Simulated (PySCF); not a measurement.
The aim was a calculation of C2H9AsIn (SMILES [CH3][In+]([CH3])<-[AsH3]), charge +1, singlet, at a GFN2-xTB geometry (such geometries of metal compounds can be far from the true shape) (all electrons, no relativity) with PySCF with CASSCF(6,8)/STO-3G.

Here is a job for PySCF.
```python
from pyscf import gto, scf, mcscf
import numpy

mol = gto.M(
    atom='''
In    0.014915    1.007672    0.390623
C     1.766111    1.725208   -0.861948
H     2.599771    1.053684   -0.657083
H     2.000573    2.749259   -0.573400
H     1.458470    1.667682   -1.905866
C    -1.725915    0.720018    1.818104
H    -2.593958    0.454547    1.214943
H    -1.887783    1.652463    2.357860
H    -1.452153   -0.088630    2.495598
As   -0.029950   -1.921710   -0.749450
H     0.546202   -3.073738   -0.001796
H     0.615647   -2.361216   -2.016988
H    -1.270460   -2.684903   -1.058848
''',
    basis='sto-3g',
    charge=1,
    spin=0,
    verbose=4,
)

mf = scf.RHF(mol)
mf.kernel()
mc = mcscf.CASSCF(mf, 6, 8)
mc.fix_spin_(ss=0.0)
mc.kernel()
occ = numpy.linalg.eigvalsh(mc.fcisolver.make_rdm1(mc.ci, mc.ncas, mc.nelecas))[::-1]
ss = mc.fcisolver.spin_square(mc.ci, mc.ncas, mc.nelecas)[0]
print('natural occupations', occ.round(4), ' <S^2>', round(ss, 4))
```

The log (banner, timings and long lists left out):

```
PySCF version 2.14.0

[INPUT] verbose = 4
[INPUT] num. atoms = 13
[INPUT] num. electrons = 102
[INPUT] charge = 1
[INPUT] spin (= nelec alpha-beta = 2S) = 0
[INPUT] symmetry False subgroup None
[INPUT] Mole.unit = angstrom
[INPUT] Symbol           X                Y                Z      unit          X                Y                Z       unit  Magmom
[...]
nuclear repulsion = 629.3876318219
number of shells = 34
number of NR pGTOs = 192
number of NR cGTOs = 64
basis = sto-3g
ecp = {}

******** <class 'pyscf.scf.hf.RHF'> ********
method = RHF
initial guess = minao
damping factor = 0
level_shift factor = 0
DIIS = <class 'pyscf.scf.diis.CDIIS'>
diis_start_cycle = 1
diis_space = 8
diis_damp = 0
SCF conv_tol = 1e-09
SCF conv_tol_grad = None
SCF max_cycles = 50
direct_scf = True
direct_scf_tol = 1e-13
Set gradient conv threshold to 3.16228e-05
Initial guess from minao.
init E= -7953.24545106691
[...]
cycle= 1 E= -7971.94699722967  delta_E= -18.7  |g|= 0.545  |ddm|= 3.79
[...]
cycle= 2 E= -7972.09250963231  delta_E= -0.146  |g|= 0.102  |ddm|= 1.14
[...]
cycle= 3 E= -7972.09696802799  delta_E= -0.00446  |g|= 0.0226  |ddm|= 0.188
[...]
cycle= 4 E= -7972.09735016104  delta_E= -0.000382  |g|= 0.00739  |ddm|= 0.063
[...]
cycle= 5 E= -7972.09737982532  delta_E= -2.97e-05  |g|= 0.000955  |ddm|= 0.0178
[...]
cycle= 6 E= -7972.09738080649  delta_E= -9.81e-07  |g|= 0.00025  |ddm|= 0.00339
[...]
cycle= 7 E= -7972.09738086843  delta_E= -6.19e-08  |g|= 2.48e-05  |ddm|= 0.001
[...]
cycle= 8 E= -7972.09738086901  delta_E= -5.82e-10  |g|= 4.76e-06  |ddm|= 8.35e-05
[...]
Extra cycle  E= -7972.09738086903  delta_E= -2.18e-11  |g|= 2.03e-06  |ddm|= 1.11e-05
converged SCF energy = -7972.09738086903

******** <class 'pyscf.mcscf.mc1step.CASSCF'> ********
CAS (4e+4e, 6o), ncore = 47, nvir = 11
max_cycle_macro = 50
max_cycle_micro = 4
conv_tol = 1e-07
conv_tol_grad = None
orbital rotation max_stepsize = 0.02
orbital rotation threshold for CI restart = 0.01
augmented hessian ah_max_cycle = 30
augmented hessian ah_conv_tol = 1e-12
augmented hessian ah_linear dependence = 1e-14
augmented hessian ah_level shift = 1e-08
augmented hessian ah_start_tol = 2.5
augmented hessian ah_start_cycle = 3
augmented hessian ah_grad_trust_region = 3
kf_trust_region = 3
kf_interval = 4
ci_response_space = 4
ci_grad_trust_region = 3
with_dep4 0
natorb = False
canonicalization = True
sorting_mo_energy = False
ao2mo_level = 2
internal_rotation = False
[...]
CASCI E = -7972.10280638339  S^2 = 0.0000000
[...]
macro iter  19 (  7 JK    2 micro), CASSCF E = -7972.13310920191  dE = -4.15523282e-05  S^2 = 0.0000000
               |grad[o]|=0.000524  |grad[c]|=0.00101  |ddm|=0.000922  |maxRot[o]|=0.0699
macro iter  20 (  7 JK    2 micro), CASSCF E = -7972.13315061083  dE = -4.14089218e-05  S^2 = 0.0000000
               |grad[o]|=0.0005  |grad[c]|=0.000847  |ddm|=0.00112  |maxRot[o]|=0.0699
macro iter  21 (  7 JK    2 micro), CASSCF E = -7972.13318955458  dE = -3.89437491e-05  S^2 = 0.0000000
               |grad[o]|=0.000468  |grad[c]|=0.00066  |ddm|=0.0012  |maxRot[o]|=0.0699
macro iter  22 (  7 JK    2 micro), CASSCF E = -7972.13322389108  dE = -3.43365009e-05  S^2 = 0.0000000
               |grad[o]|=0.000428  |grad[c]|=0.000471  |ddm|=0.00115  |maxRot[o]|=0.0699
macro iter  23 (  7 JK    2 micro), CASSCF E = -7972.13325197221  dE = -2.80811355e-05  S^2 = 0.0000000
               |grad[o]|=0.000379  |grad[c]|=0.000306  |ddm|=0.000958  |maxRot[o]|=0.0699
macro iter  24 (  7 JK    2 micro), CASSCF E = -7972.13327301466  dE = -2.10424469e-05  S^2 = 0.0000000
               |grad[o]|=0.000325  |grad[c]|=0.00022  |ddm|=0.000738  |maxRot[o]|=0.0699
macro iter  25 (  7 JK    2 micro), CASSCF E = -7972.13328673860  dE = -1.37239449e-05  S^2 = 0.0000000
               |grad[o]|=0.000263  |grad[c]|=0.000527  |ddm|=0.000482  |maxRot[o]|=0.0699
macro iter  26 (  7 JK    2 micro), CASSCF E = -7972.13329329077  dE = -6.55216536e-06  S^2 = 0.0000000
               |grad[o]|=0.000188  |grad[c]|=0.00145  |ddm|=0.000319  |maxRot[o]|=0.0671
macro iter  27 (  6 JK    1 micro), CASSCF E = -7972.13329427175  dE = -9.80980985e-07  S^2 = 0.0000000
               |grad[o]|=0.000115  |grad[c]|=0.000903  |ddm|=0.000118  |maxRot[o]|=0.0293
macro iter  28 (  6 JK    1 micro), CASSCF E = -7972.13329446664  dE = -1.94891982e-07  S^2 = 0.0000000
               |grad[o]|=7.21e-05  |grad[c]|=0.000312  |ddm|=4.22e-05  |maxRot[o]|=0.014
macro iter  29 (  3 JK    1 micro), CASSCF E = -7972.13329448163  dE = -1.49884727e-08  S^2 = 0.0000000
               |grad[o]|=4.36e-05  |grad[c]|=8.51e-05  |ddm|=1.75e-05  |maxRot[o]|=0.00415
1-step CASSCF converged in  29 macro (325 JK  75 micro) steps
CASSCF canonicalization
Density matrix diagonal elements [1.99959108 1.98623859 1.98280927 1.9463814  0.04686551 0.03811416]
CASSCF energy = -7972.13329448163
CASCI E = -7972.13329448163  E(CI) = -13.2285357945348  S^2 = 0.0000000
natural occupations [1.9997 1.9994 1.9704 1.9471 0.0604 0.023 ]  <S^2> 0.0
```

Question: Find the mistake and give the fix.

Answer: The numbers of orbitals and electrons are swapped; PySCF takes orbitals first. The run ends without an error, but with the wrong result: -7972.13329 Eh against -7972.15255 Eh for the correct input (12.08 kcal/mol). Mend: CASSCF(mf, 8, 6).
```diff
 mf.kernel()
-mc = mcscf.CASSCF(mf, 6, 8)
+mc = mcscf.CASSCF(mf, 8, 6)
 mc.fix_spin_(ss=0.0)
```
